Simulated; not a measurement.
Reactions of H$_{6}$SiSn (`[SiH3][SnH3]`).

Calculated with an electronic-structure code (gas phase, PBE0-D4/def2-TZVP geometries, no zero-point term in ΔE). CCSD(T)/CBS adds triple-zeta CCSD(T) − MP2 to the extrapolated MP2 energy (def2 sets, frozen cores). This one scheme is used for every species. Double bonds are as drawn, so ΔE can hold a change between cis and trans. DFT in def2-TZVPP. B3LYP here is the variant with VWN-RPA as its local correlation; programs differ in this. Elements past krypton have def2 core potentials. For Ga, I, Sn outer-core shells are correlated without core-valence functions, which leaves a few kJ/mol of doubt a bond. Scalar relativity is left out up to krypton. One conformer a species, not always the lowest.

```tsv
reaction	B2PLYP (kcal/mol)	PBE-D4 (kcal/mol)	B3LYP-D4 (kcal/mol)	CCSD(T)/CBS(def2) (kcal/mol)
`[SiH3][SnH3]` + `[SiH3][SiH2]CCl` → `[SiH3][SnH2][CH2]Cl` + `[SiH3][SiH3]`	2.9	3.3	3.0	1.8
`[SiH3][SnH3]` + `CN([SiH3])[SiH2]Cl` → `CN([SiH3])[SiH3]` + `Cl[SiH2][SnH3]`	6.2	6.4	6.2	6.3
`[SiH3][SnH3]` + `[NH2][AlH2]` → `[AlH2][NH][SiH3]` + `[SnH4]`	-6.0	-2.2	-5.4	-4.9
`[SiH3][SnH3]` + `[CH3][GaH][N]=C=O` → `O=C=[N][SnH3]` + `[CH3][GaH][SiH3]`	15.8	15.0	15.5	15.5
`[SiH3][SnH3]` + `C=C[SiH](N)OC` → `C=C[SiH2][SnH3]` + `CO[SiH2]N`	2.2	2.3	2.5	2.2
`[SiH3][SnH3]` + `NB(F)F` → `FB(F)N[SiH3]` + `[SnH4]`	-3.8	0.2	-3.2	-2.8
`[SiH3][SnH3]` + `[SiH3]S` → `[SiH3][S][SnH3]` + SiH₄	-9.6	-7.8	-9.7	-10.3
`[SiH3][SnH3]` + `N[SiH](Cl)CCl` → `[SiH3][SnH2][Cl]` + `N[SiH2]CCl`	4.5	5.7	4.6	4.5
`[SiH3][SnH3]` + `O[SiH2]S[SiH3]` → `O[SiH2][SiH2][SnH3]` + `[SiH3]S`	18.3	15.4	17.5	17.8
`[SiH3][SnH3]` + `N/C=C\[SiH2]I` → `N/C=[CH]/[SnH3]` + `[SiH3][SiH2]I`	13.6	14.5	14.9	12.9
```

Largest T1 diagnostic: 0.016, for `O=C=[N][SnH3]`.

Wall times of runs on species here (5 to 15 atoms): PBE-D4/def2-TZVPP single point (29 runs), 0.6 to 19 s each on 2 to 4 threads, plus one NVIDIA H100 GPU for one of the runs; PBE0-D4/def2-TZVP vibrational analysis (21 runs), 9 s to 2.8 min each on 2 to 4 threads. They ran on various AMD EPYC, Arm Neoverse and Intel Xeon processors (where recorded). Some hosts and some GPUs were shared, so the times are rough. The program was a development build.
